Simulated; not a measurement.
Coupled-cluster run, `N[SiH2]C(=O)[SeH]`.

```yaml
crystal:
  periodic: [false, false, false]
  atoms:
    - {symbol: N, position_ang: [-1.881175, -0.409258, 0.261742]}
    - {symbol: Si, position_ang: [-0.274687, 0.090660, 0.524469]}
    - {symbol: C, position_ang: [0.890132, -0.099640, -1.003347]}
    - {symbol: O, position_ang: [0.560229, -0.526963, -2.068505]}
    - {symbol: Se, position_ang: [2.757125, 0.475011, -0.715285]}
    - {symbol: H, position_ang: [-2.097535, -1.389746, 0.179899]}
    - {symbol: H, position_ang: [-2.493892, 0.143064, -0.316495]}
    - {symbol: H, position_ang: [0.343147, -0.731719, 1.592972]}
    - {symbol: H, position_ang: [-0.242016, 1.534096, 0.863847]}
    - {symbol: H, position_ang: [2.521774, 0.863298, 0.683803]}
basis:
  gaussian: {orbitals: def2-TZVPP}
correlation: {method: ccsd_t}
```

```sh
$ dft run in.yaml --threads 4 --pin off --events-out ev --progress --plain --max-ram 10444MiB
```

Output of the program, abridged:

```
Functional definition: HF
1543 factors; integrals over basis functions are off by at most 1.2e-3 eV
mean field evaluation 1: about -77790.8231 eV, gradient 4.9e1 eV
mean field evaluation 2: about -77791.1180 eV, gradient 4.9e1 eV
mean field evaluation 4: about -77796.3522 eV, gradient 5.7e0 eV
mean field evaluation 8: about -77796.5002 eV, gradient 7.1e-1 eV
mean field evaluation 16: about -77796.5066 eV, gradient 1.4e-6 eV
mean field -77796.50661391 eV, -2858.9688856952 hartree, gradient 1.4e-6 eV, S^2 0.000000; 0 other end points of the search recorded, 0 dependent functions left out
17 core orbitals not correlated: weight in the atoms' cores, before any rotation towards them, 1.000 or more for the frozen orbitals, at most 0.000 for the correlated occupied ones
reference -77796.50661391 eV, -2858.9688856952 hartree; 20, 20 occupied and 216, 216 virtual orbitals, 1543 factors
second order -27.14033441 eV of doubles, -0.00000000 eV of singles
cycle   1  -27.00592161 eV  change    1.3e-1 eV  update   1.3e-1
cycle   2  -27.74933179 eV  change   -7.4e-1 eV  update   4.4e-2
cycle   3  -27.94575361 eV  change   -2.0e-1 eV  update   2.4e-2
cycle   4  -27.92578969 eV  change    2.0e-2 eV  update   7.1e-3
cycle   5  -27.92180080 eV  change    4.0e-3 eV  update   3.7e-3
cycle   6  -27.92370118 eV  change   -1.9e-3 eV  update   1.6e-3
cycle   7  -27.92274477 eV  change    9.6e-4 eV  update   7.1e-4
cycle   8  -27.92261353 eV  change    1.3e-4 eV  update   2.8e-4
cycle   9  -27.92276382 eV  change   -1.5e-4 eV  update   9.3e-5
cycle  10  -27.92274954 eV  change    1.4e-5 eV  update   3.9e-5
perturbative correction -1.20585868 eV, -0.0443144890 hartree
Total energy: -77825.63522213 eV, -2860.0393423030 hartree
```

Run time 2.4 min (4 threads of an Intel Xeon Platinum 8488C on a shared host); peak host memory 5.7 GiB.

The correlation energy is -29.129 eV, 4.1 % of it from (T); the T1 diagnostic reads 0.0144.
